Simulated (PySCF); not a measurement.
Compound: C₅H₁₄AlP.
Structure used (PBE0-D3(BJ)/def2-SVP), in Å, numbered top down from 1:
```xyz
21
C5H14AlP angstrom
C     -0.7775   -1.7870   -0.9579
P     -0.5591   -0.2322   -0.0279
C     -1.7317   -0.3610    1.3646
Al    -0.9322    1.7663   -1.4095
C      1.0730   -0.3847    0.7371
C      1.7767    0.8631    1.2079
C      2.2788    0.1436    0.0019
H     -0.6398   -2.6664   -0.3105
H     -0.0424   -1.8161   -1.7751
H     -1.7853   -1.8081   -1.3974
H     -1.5869    0.5024    2.0294
H     -2.7599   -0.3301    0.9755
H     -1.5811   -1.2909    1.9336
H      0.2197    1.5827   -2.5188
H     -2.4437    1.4229   -1.8458
H     -0.7252    2.9269   -0.3131
H      1.2113   -1.2930    1.3363
H      1.2719    1.8223    1.0561
H      2.3453    0.7885    2.1381
H      3.2019   -0.4360    0.0818
H      2.1154    0.6099   -0.9746
```

Level: PBE0/def2-SVPD in PySCF, non-relativistic, on one gas-phase PBE0-D3(BJ)/def2-SVP geometry that isn't relaxed in the solvent. The solvent is an IEF-PCM continuum (van der Waals radii × 1.2), and excitations are vertical TDDFT with non-equilibrium linear response and a frozen core. The model holds no explicit solvent molecules, cavitation or dispersion.

Gas-phase singlets (H = HOMO, L = LUMO):

```
state  E (eV)  λ (nm)      f    leading configurations
   S1   6.732     184  0.001    H-1→L 54%, H-1→L+3 20%
   S2   6.736     184  0.009      H→L 40%, H-1→L+1 20%
   S3   6.802     182  0.000      H→L+3 53%, H→L+2 26%
   S4   6.903     180  0.007    H-2→L 46%, H-2→L+2 15%
   S5   6.910     179  0.013  H-1→L+1 47%, H-1→L+2 16%
```

**Question.** How does the list change in dimethylsulfoxide (ε = 46.83)?

**Answer.** 
```json
{"state": "S1", "E (eV)": "7.026", "λ (nm)": "176", "f": "0.013", "leading configurations": "H→L+2 39%, H-2→L 37%", "change by rank (eV)": "+0.294"}
{"state": "S2", "E (eV)": "7.042", "λ (nm)": "176", "f": "0.002", "leading configurations": "H-1→L 51%, H→L+3 32%", "change by rank (eV)": "+0.306"}
{"state": "S3", "E (eV)": "7.148", "λ (nm)": "173", "f": "0.089", "leading configurations": "H→L 83%, H-2→L 11%", "change by rank (eV)": "+0.346"}
{"state": "S4", "E (eV)": "7.257", "λ (nm)": "171", "f": "0.055", "leading configurations": "H→L+2 40%, H-2→L 35%", "change by rank (eV)": "+0.354"}
{"state": "S5", "E (eV)": "7.272", "λ (nm)": "171", "f": "0.013", "leading configurations": "H→L+3 53%, H-1→L+2 24%", "change by rank (eV)": "+0.362"}
```

**Question.** How do the frontier levels move from gas to dimethylsulfoxide?

**Answer.** 
```tsv
orbital	gas (eV)	solvent (eV)	change (eV)
LUMO+2	0.54	0.69	+0.15
LUMO+1	0.53	0.60	+0.07
LUMO	0.29	0.52	+0.23
HOMO	-7.36	-7.65	-0.29
HOMO-1	-7.40	-7.94	-0.54
HOMO-2	-7.65	-7.99	-0.34
HOMO-3	-8.99	-8.61	+0.38
```

The HOMO–LUMO gap goes from 7.66 to 8.17 eV. Rows go by rank; for HOMO-2, HOMO-1, HOMO, LUMO, LUMO+1 and LUMO+2 the atom shares or the degeneracy differ between the runs, so the row needn't follow one orbital.

Of two timed runs behind this (TDDFT PBE0/def2-SVPD; inputs of 21 atoms), the shorter took 63 s of wall time and the longer 8.1 min, on one thread of Arm Neoverse V2. The hosts were shared, so the times are rough.
